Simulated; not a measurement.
Gas-phase electronic energies from the program, PBE0-D4/def2-TZVP geometries. CCSD(T)/CBS adds triple-zeta CCSD(T) − MP2 to the extrapolated MP2 energy (def2 sets, frozen cores). DFT in def2-TZVPP. Scalar relativity is left out up to krypton. One conformer a species, not always the lowest.

`CC[CH2][ZnH]` + `CCCCC` → `CCCC(C)CCC` + `[ZnH2]`  (formal exchange of groups at a C–Zn bond)

`CC[CH2][ZnH]`:

```xyz
12

C     0.642   -0.478    1.196
C    -0.070   -0.907   -0.075
C    -0.107    0.186   -1.141
Zn   -0.957    1.863   -0.593
H     0.128    0.363    1.677
H     0.698   -1.288    1.927
H     1.665   -0.152    0.982
H     0.429   -1.801   -0.472
H    -1.089   -1.225    0.174
H     0.917    0.425   -1.457
H    -0.618   -0.175   -2.041
H    -1.638    3.189   -0.178
```

`CCCCC`:

Z-matrix (Å, degrees):
```
C
C 1 1.519
H 1 1.094 2 111.1
H 1 1.092 2 111.7 3 -120.2
H 1 1.094 2 111.1 3 119.5
C 2 1.521 1 112.7 3 -60.0
H 2 1.095 1 109.3 3 62.5
H 2 1.097 1 109.6 3 178.4
C 6 1.523 2 114.5 1 -177.1
H 6 1.098 2 109.2 1 60.1
H 6 1.096 2 108.6 1 -55.0
C 9 1.521 6 114.1 2 -65.1
H 9 1.095 6 108.8 2 172.9
H 9 1.097 6 109.1 2 57.7
H 12 1.092 9 111.9 6 63.4
H 12 1.094 9 110.9 6 -56.8
H 12 1.092 9 111.2 6 -176.6
```

`CCCC(C)CCC`:

Z-matrix (Å, degrees):
```
C
C 1 1.519
H 1 1.094 2 111.1
H 1 1.094 2 111.1 3 -119.5
H 1 1.092 2 111.7 3 120.3
C 2 1.521 1 112.2 3 60.2
H 2 1.095 1 109.2 3 -177.9
H 2 1.095 1 109.3 3 -62.2
C 6 1.531 2 115.9 1 -177.9
H 6 1.097 2 108.8 1 -55.8
H 6 1.096 2 108.6 1 58.7
C 9 1.523 6 111.8 2 68.0
C 9 1.527 6 113.5 2 -57.6
H 9 1.099 6 106.4 2 -175.1
H 12 1.093 9 111.0 6 174.2
H 12 1.093 9 111.5 6 -66.3
H 12 1.093 9 111.4 6 54.1
C 13 1.520 9 115.1 6 -56.5
H 13 1.097 9 109.5 6 67.1
H 13 1.097 9 108.2 6 -178.4
C 18 1.519 13 112.6 9 -175.0
H 18 1.097 13 109.2 9 -52.9
H 18 1.095 13 109.9 9 63.0
H 21 1.094 18 111.1 13 60.0
H 21 1.092 18 111.7 13 -179.7
H 21 1.094 18 111.0 13 -59.5
```

`[ZnH2]`:

Z-matrix (Å, degrees):
```
Zn
H 1 1.544
H 1 1.544 2 180.0
```

| level | ΔE (eV) |
| --- | --- |
| B2PLYP | 0.19 |
| CCSD(T)/def2-TZVPP | 0.07 |

(1) What does CCSD(T)/CBS give? (Best estimate.)

Largest T1 diagnostic among the species: 0.016.

Answers

(1) The calculation gave: +0.11 eV. The listed levels differ from it by 0.08, -0.04 eV.

From PBE to PBE0 (25 % exact exchange), in def2-TZVPP and without D4, ΔE moves by −0.06 eV. The D4 term adds −0.13 eV with B3LYP and −0.08 eV with PBE0; it sums over pairs of atoms, weighted by their polarisabilities, and B3LYP, whose exchange is more repulsive, gets the larger term.

B3LYP here is the variant with VWN-RPA as its local correlation; programs differ in this.

Wall-clock times of runs on species here (3 to 26 atoms): PBE0-D4/def2-TZVPP single point (4 runs), 0.75 to 5.5 s each on 2 to 6 threads, plus one NVIDIA H100 GPU for 2 of the runs; PBE0-D4/def2-TZVP vibrational analysis, 9 s on 2 threads; PBE0-D4/def2-TZVP relaxation (4 runs), 3.4 to 24 s each on 2 to 6 threads, plus one NVIDIA H100 GPU for 2 of the runs; CCSD(T)/def2-TZVPP single point (2 runs), 27 s to 4.1 min each on one NVIDIA H100 GPU, with 2 to 6 threads. They ran on AMD EPYC 7R13 or Arm Neoverse V1 (where recorded). Some hosts and some GPUs were shared with other jobs. The program was a development build.
